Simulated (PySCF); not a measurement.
Species: Sn(SH)Me3, C3H10SSn.
Structure used (PBE0-D3(BJ)/def2-SVP), in Å, numbered top down from 1:
```xyz
15
C3H10SSn angstrom
Sn    -0.0249    0.0564    0.2386
S     -0.0799    0.1370    2.6791
H      0.4715   -1.0868    2.8319
C      2.0223    0.0528   -0.4199
H      2.0673    0.1732   -1.5127
H      2.5158   -0.8908   -0.1477
H      2.5621    0.8846    0.0537
C     -1.0424    1.8499   -0.3536
H     -1.1604    1.8761   -1.4465
H     -0.4660    2.7309   -0.0384
H     -2.0360    1.8872    0.1141
C     -1.0759   -1.7066   -0.4050
H     -2.0794   -1.7161    0.0423
H     -0.5376   -2.6119   -0.0909
H     -1.1693   -1.7122   -1.5011
```

Theory: PySCF, PBE0-D3(BJ)/def2-SVP geometry optimisation, gas phase, def2 core potentials past Kr.

Task: Which atoms are bound to Sn1, and at what distances?

Result: 4 atoms: C8 2.145 Å, C4 2.151 Å, C12 2.151 Å, S2 2.442 Å. The nearest atom not counted as bound is H13, at 2.72 Å (others tie with it).

Task: List the angles at Sn1.

Result: 
```csv
angle,degrees,distance of the outer atoms (Å)
C4–Sn1–C12,111.8,3.56
C8–Sn1–C12,111.8,3.56
C4–Sn1–C8,111.6,3.55
S2–Sn1–C4,109.1,3.75
S2–Sn1–C12,108.4,3.73
S2–Sn1–C8,103.7,3.61
```

Task: What is the shape at Sn1?

Result: Distorted tetrahedral: angles from 103.7° to 111.8°; τ4 = (360° − α − β)/141° = 0.97 with α and β the two widest (0 for a square, 1 for a tetrahedron).

Task: What are the other bond lengths?

Result: S2–H3 1.351 Å; C4–H5 and 8 like bonds 1.099 Å.

Point group: near Cs, missed by 0.25 Å at most; the miss may be what the optimiser left on a soft mode. Charge 0, singlet. No PBE0-D3(BJ)/def2-SVP frequencies stand behind this structure, so it isn't proved a minimum.

Time and hardware: the PBE0-D3(BJ)/def2-SVP geometry optimisation behind this (15 atoms in its input) took 54 s of wall time on one thread of Intel Xeon Platinum 8488C, with a peak memory of 0.52 GiB. The host was shared, so the time is rough.
